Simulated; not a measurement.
`C=CC[SiH2]F` + `O[SiH](F)F` → `F[SiH2]O[SiH](F)F` + propene  (ligand exchange at the Si–C bond)

Computed with an electronic-structure code on PBE0-D4/def2-TZVP structures; ΔE is electronic, products minus reactants. CBS: MP2 limit from def2 TZ/QZ plus the TZ coupled-cluster correction, frozen cores. Functionals use def2-TZVPP. B3LYP here is the variant with VWN-RPA as its local correlation; programs differ in this. Each species was taken in one conformer, which may not be the lowest.

`C=CC[SiH2]F`:

Z-matrix (Å, degrees):
```
C
C 1 1.492
Si 1 1.870 2 107.9
H 1 1.094 2 111.6 3 120.0
H 1 1.094 2 111.4 3 -119.2
C 2 1.328 1 125.2 3 95.6
H 2 1.088 1 116.0 3 -81.2
F 3 1.604 1 110.2 2 171.7
H 3 1.483 1 110.1 2 -69.5
H 3 1.484 1 110.6 2 52.8
H 6 1.083 2 121.3 1 -177.6
H 6 1.086 2 121.6 1 2.9
```

`O[SiH](F)F`:

```xyz
6

O     1.027   -0.447   -0.605
Si   -0.368   -0.055    0.106
F    -0.946    1.300   -0.475
F    -0.169    0.199    1.657
H     1.778    0.146   -0.574
H    -1.322   -1.143   -0.108
```

`F[SiH2]O[SiH](F)F`:

Z-matrix (Å, degrees):
```
Si
O 1 1.626
F 1 1.590 2 108.4
H 1 1.476 2 110.2 3 117.8
H 1 1.475 2 108.4 3 -117.1
Si 2 1.605 1 155.1 3 -80.7
F 6 1.581 2 109.8 1 -1.9
F 6 1.578 2 108.8 1 -118.9
H 6 1.463 2 111.7 1 120.1
```

`C=CC`:

```xyz
9

C    -1.317   -0.429    0.018
C    -0.088   -0.282   -0.457
C     1.010    0.460    0.224
H    -1.611    0.000    0.971
H    -2.074   -0.982   -0.527
H     0.158   -0.729   -1.418
H     1.867   -0.194    0.413
H     1.376    1.281   -0.401
H     0.679    0.876    1.177
```

```json
{"level": "B3LYP", "ΔE (kJ/mol)": "-128.4"}
{"level": "LC-ωPBE", "ΔE (kJ/mol)": "-118.7"}
```

(1) What does CCSD(T)/CBS give? (Estimate.)

Largest T1 diagnostic among the species: 0.012.

## Answers

(1) Computed: -124.7 kJ/mol. The listed levels differ from it by -3.7, 6.0 kJ/mol.

In def2-TZVPP, CCSD(T) changes the Hartree–Fock value by +25.0 kJ/mol (the triples alone add +3.9 kJ/mol) and MP2 changes it by +26.4 kJ/mol. From PBE to PBE0 (25 % exact exchange), in def2-TZVPP and without D4, ΔE moves by −6.4 kJ/mol. Leaving LDA and LC-ωPBE aside and taking each functional with its dispersion term where it has one, the values, not all of them listed here, spread over 29.1 kJ/mol, from BHLYP-D4 to revPBE-D4.

CCSD(T)/CBS has its own doubt, a few kJ/mol and more with outer-core shells, so smaller differences from it don't rank the levels.

Wall-clock times of runs on species here (6 to 12 atoms): revPBE-D4/def2-TZVPP single point (4 runs), 0.8 to 2.9 s each on 2 to 4 threads; PBE-D4/def2-TZVPP single point (4 runs), 1.1 to 3.6 s each on 2 to 4 threads; BHLYP-D4/def2-TZVPP single point (4 runs), 1.1 to 4.2 s each on 2 to 4 threads; LC-wPBE/def2-TZVPP single point, 3.4 s on 2 threads; CCSD(T)/def2-TZVPP single point (4 runs), 2.2 s to 3.8 min each on 2 to 4 threads, plus one NVIDIA H100 GPU for one of the runs; PBE0-D4/def2-TZVP vibrational analysis (4 runs), 38 s to 2.3 min each on 2 to 4 threads, plus one NVIDIA H100 GPU for one of the runs. They ran on AMD EPYC 7R13 or Arm Neoverse V1 (where recorded). Some hosts and some GPUs were shared with other jobs. The program was a development build.
